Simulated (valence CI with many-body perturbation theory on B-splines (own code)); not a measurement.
**Valence orbitals of Ts XII**

Calculated by relativistic CI+MBPT: six valence electrons over a frozen Dirac-Fock core [Rn] 5f14, radial functions for each j: 7 s, 7 p, 8 d, 6 f, 4 g, 1 h, with the one-electron correlation potential Σ1 (screened to all orders), the two-electron term Σ2, the three-electron term Σ3, Breit, model QED; selected single and double excitations, second order for the rest, scaled by the run's own slope (own B-spline code, finite nucleus).

No measured levels were compared; by estimate terms of the open shell hold to 2 to 4 % of their energy, and close levels can change places. Core correlation moves these levels by up to 4400 cm⁻¹, and in measured spectra 5 to 20 % of such shifts remained as error; rates that hang on mixing are uncertain with them. Not all symmetries were solved, so the list stops early. Among the levels kept, up to 780 cm⁻¹ of a level comes from second order outside the variational space, and about a tenth of that is noise between levels of different J, which matters for small intervals. Only levels of the ground parity were solved; by the run's estimate the other parity begins above the list, which can be wrong where configurations are misplaced. The start configuration was taken from a lighter ion of the sequence.

These are the spectroscopic orbitals of the CI (the correlating ones are not listed), shaped by the core and the other valence electrons. h is the expectation value of the core's Dirac-Fock operator, without the valence repulsion; Σ1 is computed up to l = 3 at one energy for each symmetry, that of its lowest orbital but kept below the first core excitation, so for empty shells it is not the orbital's own correlation shift; Breit and QED include the response of the core.

| Orbital | h (hartree) | Σ1 (cm⁻¹) | Breit (cm⁻¹) | QED (cm⁻¹) | ⟨r⟩ (bohr) |
| --- | --- | --- | --- | --- | --- |
| 7s1/2 | -9.0171 | -14927 | 1491 | 1237 | 1.582 |
| 8s1/2 | -5.5683 | -4562 | 637 | 515 | 2.640 |
| 9s1/2 | -3.8171 | -2206 | 346 | 283 | 3.913 |
| 7p1/2 | -8.2302 | -13729 | 2110 | 213 | 1.704 |
| 8p1/2 | -5.1829 | -4668 | 977 | 100 | 2.798 |
| 9p1/2 | -3.5915 | -2315 | 526 | 56.3 | 4.127 |
| 7p3/2 | -7.1832 | -7543 | 541 | 190 | 1.989 |
| 8p3/2 | -4.6648 | -3096 | 285 | 100 | 3.131 |
| 9p3/2 | -3.2911 | -1647 | 216 | 59.0 | 4.524 |
| 6d3/2 | -10.499 | -17843 | 1208 | -329 | 1.187 |
| 7d3/2 | -6.0874 | -4968 | 458 | -76.9 | 2.258 |
| 8d3/2 | -4.0751 | -2306 | 243 | -37.3 | 3.521 |
| 6d5/2 | -10.161 | -14585 | 488 | -186 | 1.239 |
| 7d5/2 | -5.9354 | -4677 | 224 | -36.4 | 2.324 |
| 8d5/2 | -3.9928 | -2248 | 131 | -17.0 | 3.600 |
| 6f5/2 | -7.3227 | -16217 | -64.5 | -166 | 1.635 |
| 7f5/2 | -4.665 | -5299 | -10.4 | -71.2 | 2.881 |
| 6f7/2 | -7.2602 | -14201 | -244 | -131 | 1.656 |
| 7f7/2 | -4.6304 | -4734 | -93.2 | -55.0 | 2.907 |
| 5g7/2 | -7.2436 |  | -1242 | -282 | 1.216 |
| 5g9/2 | -7.221 |  | -1397 | -256 | 1.229 |

Among the shells of the start configuration 6d5 7s1, Σ1 is largest in size for 6d3/2, where it is 0.77 % of h.

Lowest root of each symmetry, sizes in configuration state functions:

```json
{"J": "0", "Parity": "even", "Roots": "5", "Reference": "14", "Variational": "45403", "Second order": "3184423", "Change by selected CI (cm⁻¹)": "-22880", "Change by second order (cm⁻¹)": "-100"}
{"J": "2", "Parity": "even", "Roots": "11", "Reference": "33", "Variational": "37637", "Second order": "15899278", "Change by selected CI (cm⁻¹)": "-20293", "Change by second order (cm⁻¹)": "-624"}
{"J": "3", "Parity": "even", "Roots": "9", "Reference": "29", "Variational": "37113", "Second order": "18785591", "Change by selected CI (cm⁻¹)": "-18382", "Change by second order (cm⁻¹)": "-672"}
{"J": "4", "Parity": "even", "Roots": "9", "Reference": "26", "Variational": "35984", "Second order": "21129768", "Change by selected CI (cm⁻¹)": "-19065", "Change by second order (cm⁻¹)": "-714"}
```

The run behind this took 43 min (wall time) on one thread of Intel Xeon at 2.3 GHz. The host was shared with other jobs, which can slow a run.
